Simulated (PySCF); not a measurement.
All values below come from B3LYP-D3(BJ)/def2-TZVP // TPSS-D3(BJ)/def2-SVP (PySCF 2.14.0). All species are isolated molecules in the gas phase. One relaxed conformer stands for a flexible species; it need not be the lowest. B3LYP has the VWN-RPA correlation part, as in Gaussian. 

Reference species: [Cu(CO)(CH3)] (neutral, multiplicity 1).

```yaml
mean_distance_from_the_central_atom_to_its_bonded_neighbours: 1.875 Å
charge on the central atom (meta-Löwdin): 0.50 e
HOMO–LUMO gap: 3.94 eV
```

Changed species: [Cu(C2H4)(OH)] (L = C2H4, X = OH; the reference has L = CO, X = CH3).

Question: Predict the effect on the mean distance from the central atom to its bonded neighbours, charge on the central atom (meta-Löwdin) and HOMO–LUMO gap.

Answer: the mean distance from the central atom to its bonded neighbours increases by 0.055 Å, to 1.930 Å; the charge on the central atom (meta-Löwdin) goes up by 0.22 e, to 0.72 e; the HOMO–LUMO gap goes up by 0.80 eV, to 4.74 eV.
